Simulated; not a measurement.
Reactions of BrH2MgN (`[NH2][Mg][Br]`).

Isolated molecules relaxed with PBE0-D4/def2-TZVP; ΔE leaves out vibrations. CCSD(T)/CBS adds triple-zeta CCSD(T) − MP2 to the extrapolated MP2 energy (def2 sets, frozen cores). This one scheme is used for every species. Functionals use def2-TZVPP. B3LYP here is the variant with VWN-RPA as its local correlation; programs differ in this. For Br, Ga, Ge, Mg outer-core shells are correlated without core-valence functions, which leaves a few kJ/mol of doubt a bond. Scalar relativity is left out up to krypton. One conformer a species, not always the lowest.

```csv
reaction,CCSD(T)/CBS(def2) (eV)
`[NH2][Mg][Br]` + `[Br][Ga]([Br])[Br]` → `[Br][Mg][Br]` + `[NH2][Ga]([Br])[Br]`,?
`[NH2][Mg][Br]` + `O[SiH3]` → `[NH2][Mg][O][SiH3]` + HBr,0.53
`[NH2][Mg][Br]` + H₂S → `[NH2][Mg][SH]` + HBr,?
`[NH2][Mg][Br]` + HBr → `[Br][Mg][Br]` + NH₃,-1.54
`[NH2][Mg][Br]` + `CCC1=C[SiH2]1` → `C[CH2][Mg][NH2]` + `BrC1=C[SiH2]1`,2.77
`[NH2][Mg][Br]` + HCl → `[Cl][Mg][Br]` + NH₃,-1.45
`[NH2][Mg][Br]` + `COB(O)O[SiH3]` → `C[O][Mg][NH2]` + `OB(Br)O[SiH3]`,1.34
`[NH2][Mg][Br]` + `C[N](C)[Mg][OH]` → `C[N](C)[Mg][NH2]` + `[OH][Mg][Br]`,?
`[NH2][Mg][Br]` + `CC` → `C[CH2][Mg][NH2]` + HBr,2.53
`[NH2][Mg][Br]` + `OC[S][GeH3]` → `[OH][Mg][Br]` + `NC[S][GeH3]`,-0.84
```

**Question.** Fill in the missing values. (An estimate is asked.)

**Answer.** The calculation gave: `[NH2][Mg][Br]` + `[Br][Ga]([Br])[Br]` → `[Br][Mg][Br]` + `[NH2][Ga]([Br])[Br]`: -0.77 eV; `[NH2][Mg][Br]` + H₂S → `[NH2][Mg][SH]` + HBr: +0.80 eV; `[NH2][Mg][Br]` + `C[N](C)[Mg][OH]` → `C[N](C)[Mg][NH2]` + `[OH][Mg][Br]`: 0.00 eV.

Largest T1 diagnostic: 0.012, for `COB(O)O[SiH3]`.

Wall times of runs on species here (2 to 13 atoms): PBE0-D4/def2-TZVPP single point (24 runs), 0.2 to 13 s each on 2 to 4 threads, plus one NVIDIA H100 GPU for one of the runs; PBE0-D4/def2-TZVP vibrational analysis (21 runs), 1.5 s to 11 min each on 2 to 4 threads, plus one NVIDIA H100 GPU for one of the runs. They ran on various AMD EPYC, Arm Neoverse and Intel Xeon processors (where recorded). Some hosts and some GPUs were shared with other jobs. The program was a development build.
